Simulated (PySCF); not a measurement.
**Computed NMR parameters against published values**

Geometry:
```csv
atom,x (Å),y (Å),z (Å)
O1,-2.374,-0.038,-0.958
C2,-1.692,-0.413,0.209
C3,-0.228,-0.160,0.137
C4,0.888,-0.939,0.239
C5,2.007,-0.063,0.071
C6,1.483,1.177,-0.128
O7,0.134,1.128,-0.085
H8,-2.155,0.884,-1.132
H9,-2.106,0.097,1.103
H10,-1.850,-1.491,0.355
H11,0.906,-2.013,0.409
H12,3.063,-0.324,0.089
H13,1.923,2.154,-0.309
```

Published estimates (parent shift plus substituent increments) and measurements: δ 1H H13 7.37; H12 6.31; H11 6.26 ppm (estimated from measurements, as parent shift plus tabulated substituent increment; solution, not stated per compound (mostly CDCl3 or CCl4); Pretsch, Buehlmann, Badertscher, Structure Determination of Organic Compounds, 4th ed. (2009)).

Method: PBE0-D3(BJ)/def2-SVP geometry, shielding tensors at PBE0/pcSseg-1 (GIAO), in PySCF 2.14 (relativity neglected, fast rotation and ring inversion assumed for equivalent nuclei, no solvent, one conformer).

**Question.** How close does the calculation come?

**Answer.** 
Reference values: estimated from measurements, as parent shift plus tabulated substituent increment (solution, not stated per compound (mostly CDCl3 or CCl4); Pretsch, Buehlmann, Badertscher, Structure Determination of Organic Compounds, 4th ed. (2009)).
```csv
atoms,quantity,reference,computed,"computed, scaled"
H13,δ 1H,7.37,7.37,7.20
H12,δ 1H,6.31,6.47,6.35
H11,δ 1H,6.26,6.31,6.20
```

Computed shifts are σ(ref) − σ with the named reference compound (TMS for H and C) calculated as an isolated molecule at the same level. The measured values may be among those fitted. Scaled to experiment by linear calibration (H and C: mostly CDCl3 data, vs TMS): 1H (scatter 0.21 ppm rms). Occasional misses reach two or three times the rms, and more in compound classes unlike the fitted ones. Hydrogens on heteroatoms aren't scaled, only referred to computed TMS.

**Question.** How far are the unscaled 1H shifts from the references?

**Answer.** Mean signed difference +0.07 ppm, mean absolute 0.07 ppm over 3 comparisons; the largest is +0.16 ppm at H12 (hydrogen on an aromatic CH).

The PBE0/pcSseg-1 NMR shielding run behind this (13 atoms in its input) took 11 s (wall time) on one thread (processor not recorded).
